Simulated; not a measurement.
Pd4+, configuration [Ar] 3d10 4s1 4p6 4d6 5d1 (not the ground configuration).

Calculated with a radial shooting solver on a logarithmic mesh with Libxc functionals: scalar-relativistic Kohn-Sham, SOGGA, spin-unpolarised, spherical densities, point nucleus.

Energy parts (eV):
total: -136991.212
kinetic: 142097.414
electron-nucleus: -328201.870
Hartree: 52879.522
exchange-correlation: -3766.278

Orbitals (lengths in bohr, moments of r in powers of bohr; r(90%) holds 90 % of the orbital's charge):
| orbital | occ. | eigenvalue (eV) | r(90%) | <r^4> |
|---|---|---|---|---|
| 1s | 2 | -24227.04 | 0.0572 | 4.889e-06 |
| 2s | 2 | -3600.506 | 0.214 | 0.0008760 |
| 2p | 6 | -3236.339 | 0.196 | 0.0006275 |
| 3s | 2 | -708.7387 | 0.559 | 0.04157 |
| 3p | 6 | -589.0210 | 0.570 | 0.04462 |
| 3d | 10 | -398.7902 | 0.566 | 0.04350 |
| 4s | 1 | -153.7769 | 1.33 | 1.363 |
| 4p | 6 | -118.3615 | 1.46 | 1.941 |
| 4d | 6 | -66.1380 | 1.82 | 4.622 |
| 5s | 0 | -46.0680 | 3.08 | 38.78 |
| 5p | 0 | -36.9710 | 3.51 | 65.19 |
| 5d | 1 | -24.6784 | 4.55 | 183.3 |

The highest occupied level is 5d at -24.678 eV. The configuration is held as typed, so some empty levels lie below it. Summed over all electrons, <r^2> = 32.09 bohr^2, which gives a Langevin (diamagnetic) susceptibility term of -25.4 x 10^-6 cm^3/mol.

Timing: the run behind this took 0.17 s (wall time) on one thread (processor not recorded).
